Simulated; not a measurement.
tetraarsenic (As4), singlet, at a GFN2-xTB geometry.

The program was given this input:
Input:
```yaml
crystal:
  periodic: [false, false, false]
  atoms:
    - {symbol: As, position_ang: [-0.98818600, 0.08569794, -1.07294968]}
    - {symbol: As, position_ang: [0.66338791, 1.29259141, 0.15556555]}
    - {symbol: As, position_ang: [0.99228668, -1.01989496, -0.33205142]}
    - {symbol: As, position_ang: [-0.66748859, -0.35839439, 1.24943554]}
basis:
  gaussian:
    orbitals: 6-31G
hamiltonian:
  xc: hf
```

What does this run give for the number of basis functions, total energy?


```yaml
number_of_basis_functions: 116
total_energy: -8935.3953 Eh
```
